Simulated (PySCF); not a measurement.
**17O chemical shifts**

[PySCF 2.14: σ from GIAO-PBE0/pcSseg-1; geometry: GFN2-xTB; no relativistic terms; a single conformation; one averaged value for each set of equivalent atoms; no solvent]

Shieldings were converted by a linear fit to measured shifts: 17O (scatter 10.7 ppm rms, 12.2 ppm with the 3 outliers that the fit left out vs liquid water, solution or neat liquid). Occasional misses reach two or three times the rms, and more in compound classes unlike the fitted ones.

(1) Give the 17O shifts of `COC(=O)C#CC(Cl)Cl`, `C=CC(=O)[Si@H](F)OC=O`, `O=C1OCOC=C1[SiH2]F`, `Cn1ccc(C=O)n1`.

(2) Match the shifts 571.5, 526.1, 462.9, 250.1, 137.2, -3.5 ppm to `CC[C@@]1(C)C[C@H]1C(=O)Cl`, `C=Cc1nnc(C)o1`, `N#C[C@@H]1CO[SiH2]CC[SiH2]1`, `C=C(Cl)C[C@H]1CC(=O)CS1`, `O=C(Cl)c1ccccc1C(F)(F)F`, `CO/C=P/N1CCCC1`.

Results:

(1) 
| compound | environment | δ (ppm) |
| --- | --- | --- |
| [CH3:1][O:2][C:3](=[O:4])[C:5]#[C:6][CH:7]([Cl:8])[Cl:9] | O4: ester carbonyl oxygen | 382.6 |
| [CH3:1][O:2][C:3](=[O:4])[C:5]#[C:6][CH:7]([Cl:8])[Cl:9] | O2: ester alkoxy oxygen | 146.4 |
| [CH2:1]=[CH:2][C:3](=[O:4])[Si@H:5]([F:6])[O:7][CH:8]=[O:9] | O4: carbonyl oxygen | 691.3 |
| [CH2:1]=[CH:2][C:3](=[O:4])[Si@H:5]([F:6])[O:7][CH:8]=[O:9] | O9: carbonyl oxygen | 391.6 |
| [CH2:1]=[CH:2][C:3](=[O:4])[Si@H:5]([F:6])[O:7][CH:8]=[O:9] | O7: oxygen bonded to C, Si | 162.1 |
| [O:1]=[C:2]1[O:3][CH2:4][O:5][CH:6]=[C:7]1[SiH2:8][F:9] | O1: ester carbonyl oxygen | 361.7 |
| [O:1]=[C:2]1[O:3][CH2:4][O:5][CH:6]=[C:7]1[SiH2:8][F:9] | O3: ester alkoxy oxygen | 150.2 |
| [O:1]=[C:2]1[O:3][CH2:4][O:5][CH:6]=[C:7]1[SiH2:8][F:9] | O5: ether oxygen | 116.6 |
| Cn1ccc(C=O)n1 | aldehyde oxygen | 562.1 |

(2) 571.5: C=C(Cl)C[C@H]1CC(=O)CS1 (ketone oxygen); 526.1: O=C(Cl)c1ccccc1C(F)(F)F (carbonyl oxygen); 462.9: CC[C@@]1(C)C[C@H]1C(=O)Cl (carbonyl oxygen); 250.1: C=Cc1nnc(C)o1 (aromatic ring oxygen); 137.2: CO/C=P/N1CCCC1 (ether oxygen); -3.5: N#C[C@@H]1CO[SiH2]CC[SiH2]1 (oxygen bonded to C, Si, in a 7-membered ring).

Run times: 10 timed runs behind this (PBE0/pcSseg-1 NMR shielding; inputs of 13 to 21 atoms) took 16 s to 5.8 min of wall time each (median 64 s), on one thread of various AMD EPYC, Arm Neoverse and Intel Xeon processors (where recorded). Some hosts were shared with other jobs.
